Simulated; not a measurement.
Excited configurations of Cf III: one electron is placed in a higher orbital outside [Rn] 5f9. The ground configuration is [Rn] 5f10. All-electron calculation, Dirac Kohn-Sham, BLYP, spin-unpolarised, spherical densities, point nucleus; open shells fill j = l - 1/2 first. Program: a radial shooting solver on a logarithmic mesh with Libxc functionals. Excitation = E - E(ground); binding = E(ion) - E, where the ion is the core of charge +3; n* = 3/sqrt(2 binding) in atomic units, and the quantum defect is n - n*.

| outer orbital | excitation (eV) | binding (eV) | n* | quantum defect | eigenvalue (eV) |
|---|---|---|---|---|---|
| 6d3/2 | 4.696 | 19.376 | 2.514 | 3.486 | -14.962 |
| 6f5/2 | 16.240 | 7.832 | 3.954 | 2.046 | -6.083 |
| 7s1/2 | 3.425 | 20.646 | 2.435 | 4.565 | -17.200 |
| 7p1/2 | 7.980 | 16.091 | 2.759 | 4.241 | -13.202 |
| 7d3/2 | 14.842 | 9.230 | 3.642 | 3.358 | -7.631 |
| 7f5/2 | 18.761 | 5.311 | 4.802 | 2.198 | -4.331 |

The Delta-SCF ionisation energy is 24.071 eV (NIST Atomic Spectra Database: 22.4 eV, semi-empirical). Self-interaction in the functional shifts the binding energies and quantum defects, so they are the method's values and not measured ones. Spin polarisation and multiplet splitting are left out, so open shells lie too high by an amount that depends on their filling.

Beside tabulated values, note that spin-unpolarised runs miss the spin-polarisation part of the exchange energy of open shells.

Run times: 8 timed runs behind this took 0.23 to 0.35 s of wall time each (median 0.25 s), on one thread (processor not recorded).
